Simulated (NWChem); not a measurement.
Molecule: BNH3F3; SMILES of its parts FB(F)F.N

Results from NWChem. Coordinates come from a PBE-D3(BJ)/def2-SVP optimisation. One conformer.

Diagonal of the polarisability tensor at CAM-B3LYP/aug-cc-pVDZ, static: 27.25, 27.25, 29.87 bohr³.

Find the mean polarisability volume, the molar refraction, and the refractive index that an ideal gas of it would have at 273.15 K and 1 atm.


1. Mean: one third of the trace = 28.12 bohr³ × 0.14818 Å³/bohr³ = 4.17 Å³.
2. Molar refraction (Lorentz-Lorenz): (4π/3) N_A α = 10.5 cm³/mol.
3. Number density p/kT = 2.687 × 10⁻⁵ Å⁻³; n − 1 = 2π N α = 7.03 × 10⁻⁴.
4. These hold the electronic response alone: vibrational and orientational terms add to the static dielectric constant.
